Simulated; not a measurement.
A set of 12 reactions (group exchange), with CCSD(T)/CBS values in kJ/mol:

```json
{"reaction": "`CC(Cl)[SiH2]O` + `FB(F)F` → `O[SiH2]B(F)F` + `CC(F)Cl`", "ΔE": "235.5"}
{"reaction": "`IC1=[CH][AlH][CH2]1` + BH₃ → `BC1=[CH][AlH][CH2]1` + HI", "ΔE": "-34.3"}
{"reaction": "`BC[SiH2][SiH3]` + `COC(=N)Cl` → `BOC(=N)Cl` + `CC[SiH2][SiH3]`", "ΔE": "-132.6"}
{"reaction": "`[SiH3]NC[SiH2]Cl` + `CC1=CO1` → `[SiH3]C1=CO1` + `CNC[SiH2]Cl`", "ΔE": "67.4"}
{"reaction": "`Cc1cc(C)cc(O)c1` + CH₄ → `Cc1cc(C)cc(C)c1` + H₂O", "ΔE": "-25.7"}
{"reaction": "`CS[CH2][GaH2]` + `BC` → `[BH2][GaH2]` + `CCSC`", "ΔE": "68.2"}
{"reaction": "`BCCCO` + `CCO` → `OCCCCCO` + BH₃", "ΔE": "47.5"}
{"reaction": "`C=[CH][Sn]([Cl])([Cl])[Cl]` + `NC=O` → `C=CC(N)=O` + `[Cl][SnH]([Cl])[Cl]`", "ΔE": "9.5"}
{"reaction": "`C[SiH](F)I` + CH₃SH → `C[SiH](F)CS` + HI", "ΔE": "88.5"}
{"reaction": "`CC(C)(O)Cl` + CH₄ → `CC(C)(C)Cl` + H₂O", "ΔE": "-23.9"}
{"reaction": "`C[SiH](F)I` + SiH₄ → `F[SiH]([SiH3])I` + CH₄", "ΔE": "9.5"}
{"reaction": "`B[CH2][Zn][NH2]` + `[GaH3]` → `B[CH2][Zn][GaH2]` + NH₃", "ΔE": "-32.1"}
```

Computed with an electronic-structure code on PBE0-D4/def2-TZVP structures; ΔE is electronic, products minus reactants. CCSD(T)/CBS is the MP2 limit (def2-TZVPP, def2-QZVPP) plus CCSD(T) − MP2 in def2-TZVPP, frozen cores. This one scheme is used for every species. DFT in def2-TZVPP. B3LYP here is the variant with VWN-RPA as its local correlation; programs differ in this. def2 core potentials past Kr. For Ga, I, Sn outer-core shells are correlated without core-valence functions, which leaves a few kJ/mol of doubt a bond. Scalar relativity is left out up to krypton. One conformer a species, not always the lowest. Close contacts that the SMILES don't draw, and that count in the energies: Ga···S 2.54 Å in `CS[CH2][GaH2]`.

Q: Give the mean, mean absolute and largest difference (level minus CCSD(T)/CBS, kJ/mol) for: r2SCAN-D4, PBE0-D4, B3LYP-D4, ωB97X-V, B2PLYP, PBE, r2SCAN, B3LYP, HF/def2-TZVPP, CCSD/def2-TZVPP, HF/def2-QZVPP, SCS-MP2/def2-QZVPP, HF/CBS(def2), CCSD/CBS(def2). (Estimate.)

A: the program gave:
```tsv
level	mean	mean absolute	largest
r2SCAN-D4	3.3	8.3	18.7
PBE0-D4	-0.8	7.2	-13.2
B3LYP-D4	0.4	6.5	14.9
ωB97X-V	-0.2	7.4	-16.9
B2PLYP	1.8	5.0	13.1
PBE	-0.4	11.1	-30.7
r2SCAN	3.5	8.8	19.8
B3LYP	0.6	9.4	20.9
HF/def2-TZVPP	1.7	11.2	27.7
CCSD/def2-TZVPP	-0.6	3.8	-7.6
HF/def2-QZVPP	2.0	10.9	27.9
SCS-MP2/def2-QZVPP	1.7	4.5	10.1
HF/CBS(def2)	2.0	10.9	27.9
CCSD/CBS(def2)	-0.6	1.5	-5.2
```

The largest T1 diagnostic in the set is 0.029, for `CC1=CO1` (customary mark 0.02).

CCSD(T)/CBS is a level of theory with its own doubt, and the functionals carry their triple-zeta basis error, so these figures describe this set and don't rank the functionals.

Wall times of runs on species here (2 to 21 atoms): PBE0-D4/def2-TZVPP single point (42 runs), 0.2 to 6.5 s each on 2 to 4 threads, plus one NVIDIA H100 GPU for 3 of the runs; wB97X-V/def2-TZVPP single point (42 runs), 0.5 to 16 s each on 2 to 4 threads, plus one NVIDIA H100 GPU for 3 of the runs; PBE0-D4/def2-TZVP relaxation (42 runs), 0.8 s to 2.1 min each on 2 to 4 threads, plus one NVIDIA H100 GPU for 3 of the runs; PBE0-D4/def2-TZVP vibrational analysis (37 runs), 0.8 s to 4.1 min each on 2 to 4 threads. They ran on various AMD EPYC, Arm Neoverse and Intel Xeon processors (where recorded). Some hosts and some GPUs were shared with other jobs. The program was a development build.
